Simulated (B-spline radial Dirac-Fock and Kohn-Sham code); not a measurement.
## X-ray scattering factor of Lr⁴⁵⁺

System: Lr⁴⁵⁺ in the configuration [Kr] 4d10 4f12.

These are calculated numbers from a radial finite-basis atomic code; the model is relativistic Hartree-Fock (Dirac-Fock) wave functions, averaged over the configuration. f₀ is the Fourier transform of the spherical electron density, S the Waller-Hartree incoherent function, and s = sin θ/λ. The electron scattering factor follows from the Mott-Bethe formula f_e = 0.023934 Å⁻¹·(Z − f₀)/s².

| s (Å⁻¹) | f₀ | S | f_e (Å) |
| --- | --- | --- | --- |
| 0 | 58.000 | 0.000 | – |
| 0.05 | 57.945 | 0.039 | 431.342 |
| 0.1 | 57.779 | 0.155 | 108.231 |
| 0.15 | 57.505 | 0.347 | 48.395 |
| 0.2 | 57.124 | 0.613 | 27.450 |
| 0.25 | 56.640 | 0.950 | 17.753 |
| 0.3 | 56.056 | 1.354 | 12.484 |
| 0.35 | 55.377 | 1.821 | 9.305 |
| 0.4 | 54.608 | 2.346 | 7.239 |
| 0.45 | 53.755 | 2.924 | 5.820 |
| 0.5 | 52.825 | 3.550 | 4.804 |
| 0.6 | 50.761 | 4.921 | 3.473 |
| 0.7 | 48.475 | 6.412 | 2.663 |
| 0.8 | 46.027 | 7.980 | 2.131 |
| 0.9 | 43.479 | 9.586 | 1.759 |
| 1 | 40.889 | 11.195 | 1.487 |
| 1.1 | 38.312 | 12.783 | 1.280 |
| 1.2 | 35.795 | 14.329 | 1.117 |
| 1.4 | 31.089 | 17.256 | 0.878 |
| 1.6 | 26.988 | 19.944 | 0.711 |
| 1.8 | 23.584 | 22.411 | 0.587 |
| 2 | 20.864 | 24.697 | 0.491 |
| 2.5 | 16.456 | 29.813 | 0.331 |
| 3 | 14.025 | 34.173 | 0.237 |
| 3.5 | 12.271 | 37.743 | 0.177 |
| 4 | 10.682 | 40.570 | 0.138 |
| 5 | 7.949 | 44.639 | 0.091 |
| 6 | 6.178 | 47.476 | 0.064 |

f₀ starts at the number of electrons, 58, and has fallen to half at s ≈ 1.50 Å⁻¹. The sum of ⟨r²⟩ over the electrons is 3.004 bohr². For an ion f_e diverges as s goes to zero, because of the net charge.
